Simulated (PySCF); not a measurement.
NICS in rings of unrelated molecules.

NICS is the negative of the GIAO shielding at a point without a nucleus: at the ring centre (0) and 1 Å above and below it (1); zz is the component along the ring normal. Level: GIAO PBE0/pcSseg-1 (PySCF, non-relativistic, gas phase) on the GFN2-xTB geometries, one conformer each. Atom numbers follow the mapped SMILES.

Problem. Order these rings by mean NICS(1)zz, lowest (most negative) first (ppm).
A. ring C2–P3–C4–C6–S8 in `[CH3:1][c:2]1[p:3][c:4]([CH3:5])[c:6]([CH3:7])[s:8]1`
B. ring C7–S8–N9–N10–C11 in `[CH:1]#[C:2][c:3]1[cH:4][cH:5][cH:6][c:7]2[s:8][n:9][n:10][c:11]12`
C. ring C2–C3–P4–C5–P6–C7 in `[CH3:1][c:2]1[cH:3][p:4][cH:5][p:6][c:7]1[CH3:8]`
D. ring C3–C4–C5–P6–C8 in `[CH2:1]=[CH:2][c:3]1[cH:4][cH:5][p:6]([PH2:7])[cH:8]1`
E. ring P3–C4–C5–S6–C7–C8 in `[CH:1]#[C:2][P:3]1[CH2:4][CH2:5][S:6][CH2:7][CH2:8]1`
F. ring N2–C3–N4–C5–C6 in `[CH3:1][n+:2]1[cH:3][nH:4][cH:5][c:6]1[CH2:7][F:8]` (charge +1)
G. ring C4–C5–C6–C7–S8 in `[CH3:1][CH2:2][PH:3][c:4]1[cH:5][cH:6][cH:7][s:8]1`

Solution. B (-29.5), F (-27.8), G (-26.7), C (-24.6), A (-19.8), D (-13.6), E (4.7).

```json
{"SMILES": "C#Cc1cccc2snnc12", "ring": "5-membered ring with 2 N and S; formal bonds all aromatic", "NICS(0)": "-11.3", "NICS(1)": "-12.7", "NICS(1)zz": "-29.5", "HOMA": "–", "rms pucker (Å)": "0.00", "ring atoms with four or more neighbours": "0"}
{"SMILES": "C[n+]1c[nH]cc1CF", "ring": "5-membered ring with 2 N; formal bonds all aromatic", "NICS(0)": "-13.9", "NICS(1)": "-10.5", "NICS(1)zz": "-27.8", "HOMA": "0.93", "rms pucker (Å)": "0.00", "ring atoms with four or more neighbours": "0"}
{"SMILES": "CCPc1cccs1", "ring": "5-membered ring with S; formal bonds all aromatic", "NICS(0)": "-12.1", "NICS(1)": "-11.0", "NICS(1)zz": "-26.7", "HOMA": "0.80", "rms pucker (Å)": "0.00", "ring atoms with four or more neighbours": "0"}
{"SMILES": "Cc1cpcpc1C", "ring": "6-membered ring with 2 P; formal bonds all aromatic", "NICS(0)": "-6.6", "NICS(1)": "-10.0", "NICS(1)zz": "-24.6", "HOMA": "0.90", "rms pucker (Å)": "0.00", "ring atoms with four or more neighbours": "0"}
{"SMILES": "Cc1pc(C)c(C)s1", "ring": "5-membered ring with P and S; formal bonds all aromatic", "NICS(0)": "-9.2", "NICS(1)": "-9.7", "NICS(1)zz": "-19.8", "HOMA": "0.68", "rms pucker (Å)": "0.00", "ring atoms with four or more neighbours": "0"}
{"SMILES": "C=Cc1ccp(P)c1", "ring": "5-membered ring with P; bonds drawn aromatic by RDKit's count", "NICS(0)": "-4.5", "NICS(1)": "-6.4", "NICS(1)zz": "-13.6", "HOMA": "0.22", "rms pucker (Å)": "0.04", "ring atoms with four or more neighbours": "0"}
{"SMILES": "C#CP1CCSCC1", "ring": "6-membered ring with P and S; formal bonds all single", "NICS(0)": "-1.8", "NICS(1)": "-1.8", "NICS(1)zz": "4.7", "HOMA": "–", "rms pucker (Å)": "0.29", "ring atoms with four or more neighbours": "4"}
```

NICS(0) gives another order. The isotropic NICS(1) gives another order. Over the 5 rings with a HOMA value its correlation coefficient with NICS(1)zz is -0.95. HOMA uses Krygowski's 1993 parameters; it is left out where a ring has a four-coordinate atom, a triple bond, no multiple bond or a kind of bond without parameters. NICS(1) and NICS(1)zz are means over the two faces.

Cost: 7 timed runs behind this (PBE0/pcSseg-1 NMR shielding; inputs of 15 to 17 atoms) took 25 s to 1.9 min of wall time each (median 58 s), on one thread of various Arm Neoverse processors (where recorded). Some hosts were shared with other jobs, which can slow a run.
